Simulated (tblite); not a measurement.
C₇H₁₅NSi.
Geometry (GFN2-xTB, Å), atoms numbered from 1 in this order:
```xyz
24
C7H15NSi angstrom
C     -2.7827   -0.1621    0.6430
C     -1.4804   -0.3343    0.4548
N     -0.6756    0.3865   -0.4036
Si    -1.2509    1.7811   -1.2518
C      0.6571   -0.1654   -0.6270
C      0.5693   -1.4544   -1.4438
C      1.3995   -0.2956    0.6877
C      1.8197   -1.4414    1.1989
C      1.6208    1.0139    1.3833
H     -3.3566    0.5649    0.0968
H     -3.3129   -0.7592    1.3622
H     -0.9518   -1.0900    1.0234
H     -1.8282    2.7101   -0.2784
H     -2.2366    1.4324   -2.2816
H     -0.0665    2.3651   -1.8815
H      1.2039    0.5711   -1.2276
H      0.0647   -1.2436   -2.3843
H     -0.0014   -2.2136   -0.9150
H      1.5643   -1.8364   -1.6572
H      2.3460   -1.4706    2.1388
H      1.6694   -2.3912    0.7176
H      0.6667    1.5066    1.5653
H      2.2185    1.6754    0.7566
H      2.1321    0.8708    2.3312
```

Level: GFN2-xTB in tblite, geometry and Hessian alike; calculated harmonic values, unscaled, isolated species. Against measured fundamentals such values can be off by several per cent, at times by over 20. Modes of hydrogen on silicon can be 10 to 20 % off. One conformer, not necessarily the lowest.

Harmonic wavenumbers (cm⁻¹): 32.3, 50.6, 65.5, 121.2, 147.2, 176.8, 208.8, 234.6, 252.9, 261.2, 324.7, 355.0, 427.5, 478.0, 501.4, 549.0, 566.7, 616.3, 649.4, 660.5, 765.0, 774.6, 796.6, 805.7, 819.2, 828.7, 901.8, 958.9, 983.9, 999.4, 1001.8, 1018.9, 1042.4, 1074.3, 1107.4, 1161.2, 1221.0, 1240.0, 1317.4, 1324.9, 1345.6, 1395.0, 1400.5, 1413.9, 1423.3, 1475.7, 1482.0, 1493.9, 1503.7, 1698.6, 1728.6, 2212.6, 2245.6, 2256.7, 2913.1, 3001.9, 3020.1, 3031.3, 3038.9, 3040.9, 3043.6, 3048.4, 3103.9, 3117.9, 3136.8, 3145.7.

A = 1805, B = 953.2, C = 912.0 MHz; mass 141.097 u (most abundant isotopes); point group C1, symmetry number 1.

**Question.** What is the zero-point energy?

**Answer.** Half the sum of the wavenumbers: 43270 cm⁻¹ = 123.72 kcal/mol.

**Question.** Give the ideal-gas entropy at 298.15 K and 1 bar in the rigid-rotor, harmonic-oscillator model (classical rotation).

**Answer.** Translation 40.77, rotation 29.71, vibration 39.46: S = 109.9 cal/(mol K).

**Question.** And Cp and H(298.15 K) − H(0)?

**Answer.** Cp = 48.01 cal/(mol K), of which vibrations give 40.06 (their classical limit is 66 R = 131.2); H(298.15 K) − H(0) = 8.44 kcal/mol without the zero-point energy, 6.07 from vibrations.

**Question.** How do the functions run with temperature in this model?

**Answer.** 
| T (K) | S (cal/(mol K)) | Cp (cal/(mol K)) | H − H(0) (kcal/mol) | G − H(0) (kcal/mol) | ln q(vib) |
| --- | --- | --- | --- | --- | --- |
| 100 | 74.2 | 22.2 | 1.49 | -5.92 | 2.70 |
| 200 | 93.5 | 35.1 | 4.36 | -14.34 | 6.22 |
| 300 | 110.2 | 48.3 | 8.53 | -24.54 | 9.68 |
| 500 | 140.5 | 71.2 | 20.59 | -49.68 | 16.47 |
| 800 | 179.3 | 93.7 | 45.62 | -97.85 | 26.14 |
| 1000 | 201.4 | 103.7 | 65.41 | -135.97 | 32.12 |

q(vib) and H(0) count from the zero-point level.

**Question.** What must be added to the electronic energy to get the Gibbs energy at 298.15 K and 1 bar?

**Answer.** ZPE + [H(298.15 K) − H(0)] − T·S = 123.72 + 8.44 − 32.78 = 99.38 kcal/mol.

Hindered rotation and anharmonicity are outside this model. Other conformers, if any are populated, would add a mixing term that is left out. The structure is chiral; the term R ln 2 for an equal mix with its mirror image is left out.

The GFN2-xTB harmonic vibrations run behind this (24 atoms in its input) took 1.3 s of wall time on one thread of Arm Neoverse V1. The host was shared, so the time is rough.
